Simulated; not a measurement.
Total energies of `C[Si](C)(C)C#Cc1ccc(-c2ccc(-c3ccc(C#C[Si](C)(C)C)o3)o2)o1` from the program at PBE-D4/def2-TZVP, gas phase (1 Eh = 27.2114 eV = 2625.5 kJ/mol). The reference geometry is relaxed at PBE-D4/def2-SVP.

| state | geometry | energy (Eh) |
| --- | --- | --- |
| charge 0 singlet | reference | -1656.23488 |
| charge 1 doublet | reference | -1656.00422 |
| charge -1 doublet | reference | -1656.27262 |
| free C atom (triplet) | – | -37.79597 |
| free Si atom (triplet) | – | -289.22285 |
| free O atom (triplet) | – | -75.00967 |
| free H atom (doublet) | – | -0.49962 |

Single mean-field runs in def2-TZVP are fitted with def2-universal-jkfit.

(1) Work out the vertical ionisation energy to the doublet.

(2) Work out the vertical electron affinity, to the doublet.

(3) Give the fundamental gap IE − EA, the Mulliken electronegativity (IE + EA)/2 and the hardness (IE − EA)/2.

(4) What is the binding energy per atom against free atoms?

(1) E(charge 1 doublet) − E(charge 0 singlet) = -1656.00422 − (-1656.23488) = 0.23066 Eh = 6.28 eV. For comparison, −ε of the highest occupied level is 4.60 eV at this level, 1.68 eV less.

(2) E(charge 0 singlet) − E(charge -1 doublet) = -1656.23488 − (-1656.27262) = 0.03774 Eh = 1.03 eV. The basis lacks diffuse functions, which makes affinities too small.

(3) From the values in Eh: IE − EA = 0.23066 − 0.03774 = 0.19292 Eh = 5.25 eV; (IE + EA)/2 = 3.65 eV; (IE − EA)/2 = 2.62 eV. The HOMO–LUMO gap of the same run is 2.03 eV, 3.22 eV smaller than the fundamental gap.

(4) Atoms: 22 × (-37.79597) + 2 × (-289.22285) + 3 × (-75.00967) + 24 × (-0.49962) = -1646.97693 Eh. Binding: -1646.97693 − (-1656.23488) = 9.25795 Eh = 251.92 eV, or 4.94 eV for each of 51 atoms (no zero-point energy, no counterpoise term).

At PBE-D4/def2-TZVP the highest occupied level of the charge -1 doublet lies above zero (up to 0.59 eV). By energy differences its removal costs 1.03 eV (vertical, to the charge 0 singlet, at PBE-D4/def2-TZVP); self-interaction error and the lack of diffuse functions both raise the level.

Cost: 3 timed runs behind this (PBE-D4/def2-TZVP single point; inputs of 51 atoms) took 7 to 8.5 s of wall time each, on one NVIDIA H100 GPU, with 2 threads of AMD EPYC 7R13. Launch command: `dft run in.yaml --threads 2 --pin off --events-out ev --progress --plain --max-ram 20480MiB --backend cuda --devices 0, --max-vram 18GiB`. The hosts and some GPUs were shared with other jobs. The program was a development build.
